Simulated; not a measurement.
`CO[SiH2]C[SiH3]` + `BNC` → `BN(C)[SiH3]` + `CO[SiH2]C`  (ligand exchange at the Si–C bond)

Computed with an electronic-structure code on PBE0-D4/def2-TZVP structures; ΔE is electronic, products minus reactants. CCSD(T)/CBS adds triple-zeta CCSD(T) − MP2 to the extrapolated MP2 energy (def2 sets, frozen cores). Functionals use def2-TZVPP. B3LYP here is the variant with VWN-RPA as its local correlation; programs differ in this. One conformer a species, not always the lowest.

`CO[SiH2]C[SiH3]`:

Z-matrix (Å, degrees):
```
C
O 1 1.408
H 1 1.097 2 111.6
H 1 1.097 2 111.6 3 121.5
H 1 1.091 2 108.3 3 -119.2
Si 2 1.645 1 122.4 3 -60.7
C 6 1.855 2 107.8 1 179.9
H 6 1.492 2 109.9 1 -59.2
H 6 1.492 2 109.9 1 59.1
Si 7 1.872 6 114.9 2 -180.0
H 7 1.095 6 108.5 2 -58.1
H 7 1.095 6 108.5 2 58.1
H 10 1.487 7 110.5 6 -60.0
H 10 1.487 7 110.7 6 180.0
H 10 1.487 7 110.5 6 59.9
```

`BNC`:

```xyz
9

B     1.131   -0.218   -0.810
N     0.396   -0.018    0.344
C    -1.032    0.171    0.442
H     0.561   -0.245   -1.863
H     2.317   -0.359   -0.722
H     0.873    0.005    1.233
H    -1.464    0.131   -0.558
H    -1.501   -0.609    1.050
H    -1.280    1.141    0.884
```

`BN(C)[SiH3]`:

Z-matrix (Å, degrees):
```
C
N 1 1.458
H 1 1.090 2 109.8
H 1 1.095 2 111.1 3 120.0
H 1 1.095 2 111.1 3 -120.0
Si 2 1.751 1 115.8 3 -180.0
B 2 1.396 1 121.9 3 0.1
H 6 1.488 2 109.3 1 -58.8
H 6 1.488 2 109.3 1 58.7
H 6 1.479 2 109.3 1 180.0
H 7 1.197 2 119.3 1 180.0
H 7 1.200 2 119.3 1 -0.0
```

`CO[SiH2]C`:

Z-matrix (Å, degrees):
```
C
O 1 1.406
H 1 1.092 2 108.4
H 1 1.097 2 111.7 3 -119.3
H 1 1.096 2 111.6 3 119.1
Si 2 1.646 1 122.9 3 170.6
C 6 1.864 2 112.5 1 66.4
H 6 1.493 2 109.3 1 -54.7
H 6 1.483 2 105.4 1 -172.6
H 7 1.093 6 111.6 2 -62.6
H 7 1.093 6 111.1 2 58.5
H 7 1.094 6 110.0 2 178.1
```

| level | ΔE (kJ/mol) | difference from CCSD(T)/CBS |
| --- | --- | --- |
| r2SCAN-D4 | -26.1 | 4.0 |
| PBE0-D4 | -22.7 | 7.4 |
| B3LYP-D4 | -29.8 | 0.3 |
| ωB97X-V | -28.0 | 2.1 |
| B2PLYP | -30.2 | -0.1 |
| PBE | -19.8 | 10.3 |
| r2SCAN | -25.8 | 4.3 |
| PBE0 | -21.5 | 8.6 |
| MP2/def2-TZVPP | -32.6 | -2.5 |
| SCS-MP2/def2-TZVPP | -33.5 | -3.4 |
| CCSD/def2-TZVPP | -30.3 | -0.2 |
| CCSD(T)/def2-TZVPP | -30.1 | 0.0 |
| MP2/def2-QZVPP | -32.8 | -2.7 |
| SCS-MP2/def2-QZVPP | -33.7 | -3.6 |
| HF/CBS(def2) | -35.1 | -5.0 |
| MP2/CBS(def2) | -32.6 | -2.5 |
| CCSD(T)/CBS | -30.1 | 0 |

Largest T1 diagnostic among the species: 0.012.

CCSD(T)/CBS has its own doubt, a few kJ/mol and more with outer-core shells, so smaller differences from it don't rank the levels.

Wall times of runs on species here (9 to 15 atoms): PBE0-D4/def2-TZVPP single point (4 runs), 0.85 to 4.9 s each on 2 to 4 threads, plus one NVIDIA H100 GPU for one of the runs; r2SCAN-D4/def2-TZVPP single point (4 runs), 1.5 to 9 s each on 2 to 4 threads, plus one NVIDIA H100 GPU for one of the runs; PBE0-D4/def2-TZVP relaxation (4 runs), 4.7 to 52 s each on 2 to 4 threads, plus one NVIDIA H100 GPU for one of the runs; PBE0-D4/def2-TZVP vibrational analysis (3 runs), 28 s to 3.8 min each on 2 to 4 threads. They ran on AMD EPYC 7R13 or Arm Neoverse V2 (where recorded). Some hosts and some GPUs were shared, and the program was a development build.
